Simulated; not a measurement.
All-electron atom: Rb36+ in 1s1 (the NIST ground configuration). Method: scalar-relativistic Kohn-Sham, XLYP, spin-unpolarised, spherical densities, finite nucleus; Fermi nuclear charge, rms radius 4.2036 fm; without spin polarisation the odd electron is poorly described; computed with a radial shooting solver on a logarithmic mesh with Libxc functionals.

Normalised radial functions P(r) = r R(r), r in bohr:

| r | 1s | 2s |
|---|---|---|
| 0.002403 | 1.0905 | 0.3786 |
| 0.002645 | 1.1854 | 0.4114 |
| 0.002911 | 1.2874 | 0.4466 |
| 0.003205 | 1.3968 | 0.4842 |
| 0.003528 | 1.5139 | 0.5245 |
| 0.003883 | 1.6387 | 0.5672 |
| 0.004274 | 1.7716 | 0.6126 |
| 0.004705 | 1.9123 | 0.6606 |
| 0.005138 | 2.0483 | 0.7067 |
| 0.005656 | 2.2040 | 0.7592 |
| 0.006225 | 2.3669 | 0.8138 |
| 0.006853 | 2.5365 | 0.8701 |
| 0.007543 | 2.7119 | 0.9278 |
| 0.008303 | 2.8919 | 0.9862 |
| 0.00914 | 3.0751 | 1.0446 |
| 0.01006 | 3.2598 | 1.1021 |
| 0.01107 | 3.4438 | 1.1576 |
| 0.01209 | 3.6095 | 1.2056 |
| 0.01331 | 3.7844 | 1.2534 |
| 0.01465 | 3.9498 | 1.2945 |
| 0.01613 | 4.1019 | 1.3271 |
| 0.01775 | 4.2365 | 1.3486 |
| 0.01954 | 4.3491 | 1.3566 |
| 0.02151 | 4.4351 | 1.3481 |
| 0.02368 | 4.4898 | 1.3201 |
| 0.02607 | 4.5087 | 1.2697 |
| 0.02846 | 4.4911 | 1.2010 |
| 0.03133 | 4.4305 | 1.0989 |
| 0.03449 | 4.3244 | 0.9660 |
| 0.03796 | 4.1717 | 0.8002 |
| 0.04179 | 3.9729 | 0.6005 |
| 0.046 | 3.7301 | 0.3670 |
| 0.05063 | 3.4480 | 0.1011 |
| 0.05574 | 3.1328 | -0.1937 |
| 0.06135 | 2.7932 | -0.5119 |
| 0.067 | 2.4689 | -0.8177 |
| 0.07375 | 2.1113 | -1.1575 |
| 0.08118 | 1.7610 | -1.4920 |
| 0.08936 | 1.4290 | -1.8077 |
| 0.09836 | 1.1250 | -2.0900 |
| 0.1083 | 0.8567 | -2.3240 |
| 0.1192 | 0.6289 | -2.4964 |
| 0.1312 | 0.4434 | -2.5968 |
| 0.1444 | 0.2991 | -2.6191 |
| 0.1577 | 0.1999 | -2.5704 |
| 0.1736 | 0.1225 | -2.4461 |
| 0.1911 | 0.0710 | -2.2560 |
| 0.2103 | 0.0387 | -2.0094 |
| 0.2315 | 0.0197 | -1.7135 |
| 0.2548 | 0.0092 | -1.3838 |
| 0.2805 | 0.0039 | -1.0569 |
| 0.3088 | 0.0015 | -0.7661 |
| 0.3399 | 0.0005 | -0.5256 |
| 0.3712 | 0.0002 | -0.3530 |
| 0.4086 | 0.0001 | -0.2148 |
| 0.4497 | 0.0000 | -0.1216 |
| 0.495 | 0.0000 | -0.0637 |
| 0.5449 | 0.0000 | -0.0306 |

1s: eigenvalue -18671.2 eV, 0 radial nodes, <r> = 0.0396 bohr, 90 % of the charge inside 0.0707 bohr. 2s (empty): eigenvalue -4723.8 eV, 1 radial node at r = 0.0524 bohr, <r> = 0.163 bohr, 90 % of the charge inside 0.248 bohr.

Cost: the run behind this needed 0.04 s (wall time) on one thread (processor not recorded).
